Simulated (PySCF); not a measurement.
## Ionisation energy of Mt⁹⁵⁺ by level of theory

Mt⁹⁵⁺ [Ne] 3s2 3p2 (3P) → Mt⁹⁶⁺ [Ne] 3s2 3p1 (2P), as a difference of total energies. Calculation: PySCF 2.14, in an uncontracted even-tempered set (16 s from 41 bohr⁻², ratio 2.5; 13 p from 53 bohr⁻², ratio 2.5; 4 d from 200 bohr⁻², ratio 2.7; 4 f from 290 bohr⁻², ratio 2.7); scalar relativity by spin-free X2C-1e. Correlated levels: outer shells: 1s2 frozen; virtual orbitals above 40 to 60 times the deepest correlated orbital energy dropped. The calculations carry no spin-orbit coupling.

```
                method  ionisation energy (eV)
                   UHF                 16070.9
                   LDA                 16069.8
                   PBE                 16073.0
                  PBE0                 16072.8
                r2SCAN                 16074.6
                 TPSSh                 16073.5
                  BLYP                 16074.5
    MP2 (outer shells)                 16071.9
SCS-MP2 (outer shells)                 16071.7
```

Spin-orbit coupling is strong in these open shells (close to jj coupling). The scalar numbers leave it out and a first-order estimate fails, so it can dominate the gap to the real levels.

Breit and QED terms and the two-electron picture change are absent.

For comparison: 17900 ± 400 eV (theoretical estimate listed by NIST; NIST Atomic Spectra Database, ionization energies).
